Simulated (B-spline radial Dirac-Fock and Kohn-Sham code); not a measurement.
**How the binding energies of Pa⁴⁺ add up**

System: Pa⁴⁺, 1s2 2s2 2p6 3s2 3p6 3d10 4s2 4p6 4d10 4f14 5s2 5p6 5d10 5f1 6s2 6p6; nuclear rms radius 5.6995 fm (A = 231).

Input of the calculation (task.json; shells as n, l, electrons):

```json
{"items": [{
  "Z": 91,
  "q": 4,
  "cfg": [[1, 0, 2], [2, 0, 2], [2, 1, 6], [3, 0, 2], [3, 1, 6], [3, 2, 10], [4, 0, 2], [4, 1, 6], [4, 2, 10], [4, 3, 14], [5, 0, 2], [5, 1, 6], [5, 2, 10], [5, 3, 1], [6, 0, 2], [6, 1, 6]],
  "A": 231,
  "rrms": 5.6995,
  "do": ["binding"]
}]}
```

Command: `python xray_run.py task.json out`

Method: Dirac-Fock energy differences between relaxed states, corrected for Breit and QED terms. Computed with a B-spline atomic structure program. Electron correlation is not included. Energies are counted from the vacuum level.

All terms are in eV, carry their sign (relaxation lowers the binding energy) and add up to the binding energy; ⟨r⟩ is the mean radius of the orbital in the initial state.

| subshell | −ε (Koopmans) | relaxation | Gaunt | retardation | QED | binding energy | ⟨r⟩ (bohr) |
| --- | --- | --- | --- | --- | --- | --- | --- |
| 1s | 113449.2 | -101.93 | -511.20 | 49.29 | -246.21 | 112639.2 | 0.014 |
| 2s | 21317.8 | -60.31 | -61.62 | 4.74 | -40.41 | 21160.2 | 0.057 |
| 2p1/2 | 20522.2 | -66.07 | -104.19 | 10.06 | -2.92 | 20359.1 | 0.047 |
| 2p3/2 | 16892.6 | -60.19 | -66.42 | 15.70 | -5.18 | 16776.5 | 0.057 |
| 3s | 5472.4 | -33.28 | -12.01 | 0.90 | -9.50 | 5418.5 | 0.149 |
| 3p1/2 | 5112.0 | -34.85 | -20.46 | 1.62 | -0.95 | 5057.4 | 0.141 |
| 3p3/2 | 4269.4 | -31.63 | -12.54 | 3.14 | -1.37 | 4227.0 | 0.159 |
| 3d3/2 | 3699.5 | -35.30 | -9.06 | 0.87 | 0.69 | 3656.7 | 0.137 |
| 3d5/2 | 3528.9 | -34.23 | -6.31 | 0.95 | 0.26 | 3489.6 | 0.143 |
| 4s | 1457.4 | -14.43 | -2.65 | 0.19 | -2.49 | 1438.0 | 0.325 |
| 4p1/2 | 1294.5 | -14.57 | -4.66 | 0.35 | -0.18 | 1275.4 | 0.324 |
| 4p3/2 | 1073.2 | -12.89 | -2.54 | 0.73 | -0.30 | 1058.2 | 0.359 |
| 4d3/2 | 812.0 | -13.14 | -1.38 | 0.10 | 0.21 | 797.8 | 0.357 |
| 4d5/2 | 770.9 | -12.64 | -0.73 | 0.13 | 0.11 | 757.8 | 0.367 |
| 4f5/2 | 426.8 | -13.37 | 0.20 | -0.11 | 0.19 | 413.7 | 0.359 |
| 4f7/2 | 416.3 | -13.10 | 0.49 | -0.10 | 0.15 | 403.7 | 0.364 |
| 5s | 364.4 | -4.94 | -0.50 | 0.02 | -0.59 | 358.4 | 0.686 |
| 5p1/2 | 299.2 | -4.70 | -0.90 | 0.05 | -0.01 | 293.6 | 0.715 |
| 5p3/2 | 247.8 | -4.00 | -0.41 | 0.14 | -0.04 | 243.5 | 0.790 |
| 5d3/2 | 148.6 | -3.41 | -0.09 | -0.01 | 0.06 | 145.2 | 0.889 |
| 5d5/2 | 140.8 | -3.21 | 0.02 | 0.00 | 0.04 | 137.7 | 0.916 |
| 5f | 43.94 | -1.32 | 0.14 | -0.03 | 0.03 | 42.76 | 1.383 |
| 6s | 91.26 | -0.80 | -0.08 | 0.00 | -0.12 | 90.25 | 1.504 |
| 6p1/2 | 69.58 | -0.73 | -0.15 | 0.00 | 0.00 | 68.71 | 1.643 |
| 6p3/2 | 59.70 | -0.53 | -0.06 | 0.02 | 0.00 | 59.14 | 1.826 |

For the deepest level, K (1s), the Breit terms make up -0.410 % of the binding energy, QED -0.219 % and orbital relaxation -0.090 %.

Spin-orbit splittings: 2p 3582.5 eV, 3p 830.4 eV, 3d 167.1 eV, 4p 217.1 eV, 4d 40.04 eV, 4f 9.94 eV, 5p 50.13 eV, 5d 7.51 eV.

Going to the tabulated ground configuration of the next ion removes an electron from O6,7 (5f), computed at 42.76 eV. NIST lists 44.3 ± 0.4 eV as the ionisation energy of this species (theoretical), +1.54 eV from the computed value. Where a p, d or f shell is open in either ion the computed value averages over both j values and all terms, while the table refers to the lowest levels; that difference holds spin-orbit splitting (largest in heavy or highly charged ions), term energies where several electrons share open shells, and correlation, and it can reach 10 % or more.
